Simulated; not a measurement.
Reactions of C2H7FGeO2, SMILES `C[O][GeH]([F])[O]C`.

Program: an electronic-structure code. Geometries: PBE0-D4/def2-TZVP. ΔE: electronic, gas phase. CCSD(T)/CBS is the MP2 limit (def2-TZVPP, def2-QZVPP) plus CCSD(T) − MP2 in def2-TZVPP, frozen cores. This one scheme is used for every species. def2 core potentials past Kr. For Ge, Sb, Se, Sn outer-core shells are correlated without core-valence functions, which leaves a few kJ/mol of doubt a bond. Scalar relativity is left out up to krypton. Each species was taken in one conformer, which may not be the lowest.

Q: Order these by ΔE at CCSD(T)/CBS, lowest first. (An estimate is asked.)
A. `C[O][GeH]([F])[O]C` + `OBS` → `C[O][GeH]([F])[SH]` + `COBO`
B. `C[O][GeH]([F])[O]C` + `[F][Sb]([F])[F]` → `C[O][Ge]([F])([F])[O]C` + `[F][SbH][F]`
C. `C[O][GeH]([F])[O]C` → `C[O][Ge][F]` + CH₃OH
D. `C[O][GeH]([F])[O]C` + `[OH][SnH]([OH])[Cl]` → `C[O][SnH]([OH])[Cl]` + `C[O][GeH]([OH])[F]`
E. `C[O][GeH]([F])[O]C` + H₂Se → `C[O][GeH]([F])[SeH]` + CH₃OH
F. `C[O][GeH]([F])[O]C` + `CCO` → `CC[O][GeH]([O]C)[O]C` + H–F

A: A (-73.5 kJ/mol), E (-15.4 kJ/mol), D (+0.9 kJ/mol), F (+25.9 kJ/mol), B (+41.5 kJ/mol), C (+74.8 kJ/mol).

Largest T1 diagnostic: 0.015, for `[F][Sb]([F])[F]`.

Wall times of runs on species here: PBE0-D4/def2-TZVP vibrational analysis (11 runs), 1.2 s to 2 min each. They ran on 2 threads of AMD EPYC 7R13 (where recorded), plus one NVIDIA H100 GPU for one of the runs. Some shared hosts and GPUs; development build.
